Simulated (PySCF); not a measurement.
C7H10S.
Bonds: C1–C2 (double), C2–C3, C3–C4, C4–C5 (double), C4–C6, C6–C7, C6–S8 (double). Hydrogens: H9, H10 on C1; H11 on C2; H12, H13 on C3; H14, H15 on C5; H16, H17, H18 on C7.

The closed-shell SCF was solved with PySCF and density fitting under several settings on one GFN2-xTB geometry (grid level 2 and gas phase unless stated).

```
                                                                                                                settings  basis functions  SCF cycles     E (Eh)  HOMO (eV)  LUMO (eV)  dipole (D)
                                                                                                           PBE0/pcSseg-1              193          14  -670.3632      -6.21      -2.53        3.03
                                                                                                          PBE0/def2-SVPD              247          15  -670.1138      -6.23      -2.61        3.15
                                                                                        CAM-B3LYP/pcSseg-1, grid level 3              193          14  -670.6892      -7.53      -1.41        2.96
                                                             LC-wPBE/pcSseg-1, IEF-PCM tetrahydrofuran, start guess atom              193          12  -670.5379      -9.20      -0.52        4.08
                                                                                                              PBE0/3-21G               96          14  -666.9561      -6.09      -2.30        3.34
OPBE/pcSseg-1, IEF-PCM tetrahydrofuran, damping 0.3 at the start, DIIS from the seventh cycle, energy threshold 1e-08 Eh              193          17  -670.6960      -5.16      -3.36        4.14
```

Question: Estimate the rows for these settings: (1) mPW1PW91/pcSseg-1; (2) PBE0/6-31G, level shift 0.3 Eh.

Answer: 
| settings | basis functions | SCF cycles | E (Eh) | HOMO (eV) | LUMO (eV) | dipole (D) |
| --- | --- | --- | --- | --- | --- | --- |
| mPW1PW91/pcSseg-1 | 193 | 14 | -670.7934 | -6.23 | -2.55 | 3.04 |
| PBE0/6-31G, level shift 0.3 Eh | 96 | 16 | -670.3106 | -6.09 | -2.32 | 3.46 |

Question: Over all rows, what range does the HOMO–LUMO gap span?

Answer: From 1.80 eV (OPBE/pcSseg-1, IEF-PCM tetrahydrofuran, damping 0.3 at the start, DIIS from the seventh cycle, energy threshold 1e-08 Eh) to 8.68 eV (LC-wPBE/pcSseg-1, IEF-PCM tetrahydrofuran, start guess atom). The functional of the narrowest has no exact exchange, that of the widest range-separated exact exchange.

Question: And the dipole moment?

Answer: From 2.96 D (CAM-B3LYP/pcSseg-1, grid level 3) to 4.14 D (OPBE/pcSseg-1, IEF-PCM tetrahydrofuran, damping 0.3 at the start, DIIS from the seventh cycle, energy threshold 1e-08 Eh); the largest is 1.40 times the smallest, and the median is 3.25 D.

Question: Compare two rows with the functional PBE0: PBE0/pcSseg-1 and PBE0/6-31G, level shift 0.3 Eh. Which energy is lower, and by how much?

Answer: PBE0/pcSseg-1 (193 functions) lies 0.0526 Eh or 33 kcal/mol below PBE0/6-31G, level shift 0.3 Eh (96 functions).

Cycle counts include a coarse-grid stage where the run had one. One conformer (not necessarily the lowest) at the GFN2-xTB geometry, without vibrations or thermal averaging.

Conformer computed: `[CH2:1]=[CH:2][CH2:3][C:4](=[CH2:5])[C:6]([CH3:7])=[S:8]`: C1–C2–C3–C4 129°, C2–C3–C4–C5 104°, C3–C4–C6–C7 -10°.

Time and hardware: 8 timed runs behind this (inputs of 18 atoms) needed 12 to 56 s of wall time each (median 39 s), on one thread of Arm Neoverse V1. Of these: PBE0/3-21G NMR shielding, 12 s; TDDFT PBE0/6-31G, 18 s; LC-wPBE/pcSseg-1 NMR shielding, 37 s; PBE0/pcSseg-1 NMR shielding, 42 s; mPW1PW91/pcSseg-1 indirect spin-spin coupling, 50 s; TDDFT PBE0/def2-SVPD, 56 s. The times give a sense of scale, and aren't a controlled comparison. The hosts were shared with other jobs.
